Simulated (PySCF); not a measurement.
CClF, SMILES F[C]Cl (connectivity only; charge and spin as stated), neutral, multiplicity 1. Heavy atoms are numbered as in [F:1][C:2][Cl:3].

Geometry: ωB97X-D3(BJ)/def2-TZVP. The isomer is the one that the SMILES or the coordinates give; other isomers of the formula were not compared.

Computed with PBE0/def2-TZVPD in PySCF.

Mulliken values depend strongly on the basis, most of all with diffuse functions as here. ESP charges are fitted to the potential on shells at 1.4 to 2.0 van der Waals radii. Atomic charges (e), one atom of each kind:

```json
[
 {"atom": "F1", "Mulliken": "-0.03", "IAO": "-0.17", "meta-Löwdin": "-0.14", "ESP fit": "…"},
 {"atom": "C2", "Mulliken": "0.12", "IAO": "0.11", "meta-Löwdin": "0.11", "ESP fit": "…"},
 {"atom": "Cl3", "Mulliken": "-0.09", "IAO": "0.05", "meta-Löwdin": "0.04", "ESP fit": "…"}
]
```

Problem. What belongs in the gaps? (Estimate from the structure and the level; the computed values follow.)

Solution. 
- F1, ESP fit: 0.09
- C2, ESP fit: -0.16
- Cl3, ESP fit: 0.07
